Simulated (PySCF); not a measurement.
Method: PBE-D3(BJ)/def2-TZVP // TPSS-D3(BJ)/def2-SVP run with PySCF. Gas-phase values, no solvent. One relaxed conformer stands for a flexible species; it need not be the lowest. 

Reference species: [Zn(Cl)(N(CH3)2)] (neutral, multiplicity 1).

```yaml
coordination_number: 2
LUMO: -1.83 eV
mean_distance_from_the_central_atom_to_its_bonded_neighbours: 1.966 Å
HOMO–LUMO gap: 3.09 eV
```

Changed species: [Zn(Cl)2] (0 of 2 Cl replaced by N(CH3)2; the reference has 1 of 2 Cl replaced by N(CH3)2).

**Question.** Give the shifts of the coordination number, LUMO, mean distance from the central atom to its bonded neighbours and HOMO–LUMO gap.

**Answer.** the coordination number hardly moves; the LUMO drops by 0.87 eV, to -2.70 eV; the mean distance from the central atom to its bonded neighbours rises by 0.138 Å, to 2.104 Å; the HOMO–LUMO gap increases by 1.95 eV, to 5.04 eV.
